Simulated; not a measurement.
Reactions of BCl₂H₃Si (`[SiH3]B(Cl)Cl`).

Computed with an electronic-structure code on PBE0-D4/def2-TZVP structures; ΔE is electronic, products minus reactants. CCSD(T)/CBS is the MP2 limit (def2-TZVPP, def2-QZVPP) plus CCSD(T) − MP2 in def2-TZVPP, frozen cores. This one scheme is used for every species. For Ge outer-core shells are correlated without core-valence functions, which leaves a few kJ/mol of doubt a bond. Scalar relativity is left out up to krypton. Each species was taken in one conformer, which may not be the lowest.

**Question.** Order these by ΔE at CCSD(T)/CBS, lowest first. (Estimate.)
A. `[SiH3]B(Cl)Cl` + `[Cl][GeH3]` → `[SiH3][GeH2][Cl]` + `ClBCl`
B. `[SiH3]B(Cl)Cl` + `OC(F)[SiH3]` → `OC(F)B([SiH3])Cl` + `[SiH3]Cl`
C. `[SiH3]B(Cl)Cl` + `CO[Si](C)(O)F` → `COB([SiH3])Cl` + `C[Si](O)(F)Cl`
D. `[SiH3]B(Cl)Cl` + ethanol → `CCOB(Cl)Cl` + SiH₄
E. `[SiH3]B(Cl)Cl` + `O=C=N[SiH](F)Cl` → `O=C=NB(Cl)Cl` + `F[SiH]([SiH3])Cl`
F. `[SiH3]B(Cl)Cl` + `C[Si](C)(O)Cl` → `C[Si](O)([SiH3])Cl` + `CB(Cl)Cl`
G. `[SiH3]B(Cl)Cl` + `C[O][Zn][OH]` → `C[O][Zn][O][SiH3]` + `ClBCl`
H. `[SiH3]B(Cl)Cl` + `BC` → `CBB([SiH3])Cl` + HCl

**Answer.** D (-154.8 kJ/mol), G (-123.4 kJ/mol), C (-50.7 kJ/mol), A (-35.1 kJ/mol), B (-22.0 kJ/mol), F (-10.4 kJ/mol), E (+1.3 kJ/mol), H (+94.1 kJ/mol).

Largest T1 diagnostic: 0.017, for `C[O][Zn][OH]`.

Wall-clock times of runs on species here: PBE0-D4/def2-TZVP vibrational analysis (19 runs), 1.5 s to 3.6 min each. They ran on 2 to 4 threads of various AMD EPYC and Arm Neoverse processors (where recorded), plus one NVIDIA H100 GPU for one of the runs. Some shared hosts and GPUs; development build.
